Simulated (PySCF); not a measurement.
H$_{12}$NiO$_{6}$, charge +4, triplet (typed; the unrestricted solution is spin-contaminated), at a GFN2-xTB geometry of the parent state (such geometries of metal compounds can be far from the true shape) (a state made from the parent by changing its charge; the spin is typed, not shown lowest); DF-HF/6-31G (PySCF).

The PySCF input:
```python
from pyscf import gto, scf

mol = gto.M(
    atom='''
Ni    0.000000    0.000000    0.000000
O    -0.735553    1.843576   -0.772697
H    -1.574761    1.839847   -1.251578
H    -0.164271    2.473733   -1.230213
O     1.671991    0.968439    0.896349
H     1.592031    1.817263    1.350096
H     2.503489    0.999858    0.405193
O     1.197250   -0.322544   -1.731885
H     1.767368   -1.102198   -1.758672
H     0.849415   -0.209270   -2.625731
O    -1.197250    0.322544    1.731885
H    -1.767368    1.102198    1.758672
H    -0.849415    0.209270    2.625731
O    -1.671991   -0.968439   -0.896349
H    -1.592031   -1.817263   -1.350096
H    -2.503489   -0.999858   -0.405193
O     0.735553   -1.843576    0.772697
H     0.164271   -2.473733    1.230213
H     1.574761   -1.839847    1.251578
''',
    basis='6-31g',
    charge=4,
    spin=2,
    verbose=3,
)

mf = scf.UHF(mol)
mf = mf.density_fit(auxbasis='def2-universal-jkfit')
mf.kernel()
mf.analyze()
```

### Question
What does PySCF print? Leave out banner, timings and long lists.

### Answer

```
SCF not converged.
SCF energy = -1960.63777643458 after 50 cycles  <S^2> = 2.9805251  2S+1 = 3.5947323
**** MO energy ****
                             alpha | beta                alpha | beta
[...]
To work with the spin densities directly, `use mulliken_meta_spin()` only printing them here.

 ** Mulliken spin pop alpha/beta on meta-lowdin orthogonal AOs **
 ** Mulliken Spin Density (per atom)  **
spin density of  0 Ni =     -0.00148
spin density of  1 O =     -0.00506
spin density of  2 H =      0.00022
spin density of  3 H =     -0.00012
spin density of  4 O =      1.07066
spin density of  5 H =     -0.03891
spin density of  6 H =     -0.03871
spin density of  7 O =      0.01301
spin density of  8 H =     -0.00027
spin density of  9 H =     -0.00008
spin density of  10 O =      0.01301
spin density of  11 H =     -0.00027
spin density of  12 H =     -0.00008
spin density of  13 O =      1.07066
spin density of  14 H =     -0.03891
spin density of  15 H =     -0.03871
spin density of  16 O =     -0.00506
spin density of  17 H =     -0.00012
spin density of  18 H =      0.00022
 ** Mulliken pop alpha/beta on meta-lowdin orthogonal AOs **
 ** Mulliken atomic charges   ( Nelec_alpha | Nelec_beta ) **
charge of  0Ni =      1.52960  (    13.23446     13.23594 )
charge of  1O =     -0.70799  (     4.35147      4.35652 )
charge of  2H =      0.40396  (     0.29813      0.29791 )
charge of  3H =      0.41096  (     0.29446      0.29458 )
charge of  4O =      0.02315  (     4.52375      3.45310 )
charge of  5H =      0.49996  (     0.23056      0.26947 )
charge of  6H =      0.49974  (     0.23077      0.26948 )
charge of  7O =     -0.71666  (     4.36483      4.35183 )
charge of  8H =      0.41192  (     0.29390      0.29417 )
charge of  9H =      0.41014  (     0.29489      0.29497 )
charge of  10O =     -0.71666  (     4.36483      4.35183 )
charge of  11H =      0.41192  (     0.29390      0.29417 )
charge of  12H =      0.41014  (     0.29489      0.29497 )
charge of  13O =      0.02315  (     4.52375      3.45310 )
charge of  14H =      0.49996  (     0.23056      0.26947 )
charge of  15H =      0.49974  (     0.23077      0.26948 )
charge of  16O =     -0.70799  (     4.35147      4.35652 )
charge of  17H =      0.41096  (     0.29446      0.29458 )
charge of  18H =      0.40396  (     0.29813      0.29791 )

WARN: System has nonzero charge 4; the dipole moment is origin-dependent.
Location of origin: [0. 0. 0.]

Dipole moment(X, Y, Z, Debye):  0.00000, -0.00000, -0.00000
```

Convergence was not reached.
